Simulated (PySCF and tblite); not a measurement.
The numbers below are computed, except where a source is named.
System: C₄H₁₁NSi, numbered as in [SiH3:1][CH2:2][C@@H:3]1[CH2:4][CH2:5][NH:6]1.

For the pyramidal inversion at N6: electronic barrier 5.71 kcal/mol, zero-point change -1.13 kcal/mol, thermal and entropy terms at 400 K a further 0.13 kcal/mol (symmetry numbers apart). The minimum is C1, the saddle C1. The path came from a restrained scan, a climbing-image band and a saddle search at GFN2-xTB; energies are PBE0/pcSseg-1 + D3(BJ), IEF-PCM tetrahydrofuran//GFN2-xTB, thermal terms GFN2-xTB. Rate constants are transition-state-theory values, counting equivalent paths, without tunnelling. Programs: tblite and PySCF.

Problem. How many equivalent paths lead out of the minimum?

Solution. 1: the symmetry number of the minimum is 1, that of the saddle displaced along its mode 1.

Problem. Work out the rate at 400 K.

Solution. ΔG‡ = 4.71 kcal/mol; k_B T/h = 8.3×10¹² s⁻¹; exp(−ΔG‡/RT) = 0.0027; times 1 gives k = 2.2×10¹⁰ s⁻¹. Wigner's tunnelling factor for the 611i cm⁻¹ mode would be 1.20.

Timing: the run behind this (17 atoms in its input) took 82 s of wall time on one thread of Arm Neoverse V1, with a peak memory of 0.88 GiB. The host was shared with other jobs.
